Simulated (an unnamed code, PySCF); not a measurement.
Al(H)3(OMe2) (C₂H₉AlO), SMILES COC.[AlH3] (of its parts, which are bonded in the computed structure), neutral, multiplicity 1.

Geometry optimised at PBE0-D3(BJ)/def2-SVP.

Vertical ionisation energy (IE) and electron affinity (EA) in eV. Rows of orbital energies are one-electron estimates. Where ΔSCF, EOM or ADC give a negative EA the extra electron is unbound and the value depends on the basis.

```csv
level,IE,EA
"−ε(HOMO), −ε(LUMO), B3LYP/def2-TZVP (PySCF)",7.19,0.07
"−ε(HOMO), −ε(LUMO), PBE/def2-TZVP (PySCF)",6.12,0.70
"ΔSCF, PBE0/def2-SVPD (unnamed code), final states of multiplicity 2 and 2",9.63,-1.20
"ΔSCF, PBE/def2-SVPD (unnamed code), final states of multiplicity 2 and 2",9.28,-1.03
```

Question: What vertical singlet–triplet gap does ΔSCF give with PBE0/def2-SVPD (unnamed code) and with PBE/def2-SVPD (unnamed code)? (An estimate is asked for; the answer gives what the named calculation found.)

Answer: 5.99 and 5.54 eV (triplet above singlet where positive).
